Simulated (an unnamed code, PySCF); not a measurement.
C₂HF₃N, charge +1, singlet, at a GFN2-xTB geometry. Base run: CASSCF(4,6)/STO-3G in PySCF.

Here is a job for PySCF.
```python
from pyscf import gto, scf, mcscf
import numpy

mol = gto.Mole()
mol.atom = '''
    C    -0.003579   -0.003884   -0.437017
    C     0.008959    0.009723    1.094095
    F     0.003499    1.239912   -0.856209
    F     1.068177   -0.640323   -0.848217
    F    -1.092436   -0.622119   -0.830686
    N     0.018274    0.019832    2.231530
    H     0.026637    0.028908    3.252825
'''
mol.basis = 'sto-3g'
mol.charge = 1
mol.spin = 0
mol.verbose = 4
mol.build()

mf = scf.RHF(mol)
mf.kernel()
mc = mcscf.CASSCF(mf, 6, 4)
mc.fix_spin_(ss=0.0)
mc.kernel()
occ = numpy.linalg.eigvalsh(mc.fcisolver.make_rdm1(mc.ci, mc.ncas, mc.nelecas))[::-1]
ss = mc.fcisolver.spin_square(mc.ci, mc.ncas, mc.nelecas)[0]
print('natural occupations', occ.round(4), ' <S^2>', round(ss, 4))
```

Programs used: unnamed code, PySCF; a row that names a program was run with it.

The base run was repeated with changes; each row names its change, and settings that it needs were set with it.

| change | ΔE vs base (mEh) | natural occupations | <S^2> of the state |
|---|---|---|---|
| base | 0.000 | 1.98 1.97 0.02 0.02 0.00 0.00 | 0.00 |
| orbitals = fixed (CASCI); correction = SC-NEVPT2 | ? | 2.00 2.00 0.00 0.00 0.00 0.00 | 0.00 |
| start = MP2 natural orbitals | -45.523 | 1.93 1.93 0.07 0.07 0.00 0.00 | 0.00 |
| code = unnamed | -45.647 | - | - |
| active space = 6 electrons, 5 orbitals | ? | ? | 0.00 |
| fix_spin_ = off | 0.000 | 1.98 1.97 0.02 0.02 0.00 0.00 | 0.00 |
| active space = 10 electrons, 8 orbitals | -84.869 | 2.00 1.99 1.99 1.93 1.93 0.07 0.07 0.02 | 0.00 |
| state_average = 2 states | ? | - | - |
| orbitals = fixed (CASCI) | 41.281 | 2.00 2.00 0.00 0.00 0.00 0.00 | 0.00 |
| solver = newton | 0.000 | 1.98 1.97 0.02 0.02 0.00 0.00 | 0.00 |
| active space = 2 electrons, 2 orbitals | 21.403 | 1.98 0.02 | 0.00 |

Problem. Some entries are withheld; supply them.

Solution. 
- orbitals = fixed (CASCI); correction = SC-NEVPT2, ΔE vs base (mEh): -183.5
- active space = 6 electrons, 5 orbitals, ΔE vs base (mEh): -48.018
- active space = 6 electrons, 5 orbitals, natural occupations: 1.99 1.93 1.93 0.07 0.07
- state_average = 2 states, ΔE vs base (mEh): 26.706

Active orbitals are taken around the Fermi level unless the row says otherwise; CASSCF can end in different local minima, and two programs can end on different orbitals. State-averaged rows give the lowest state.
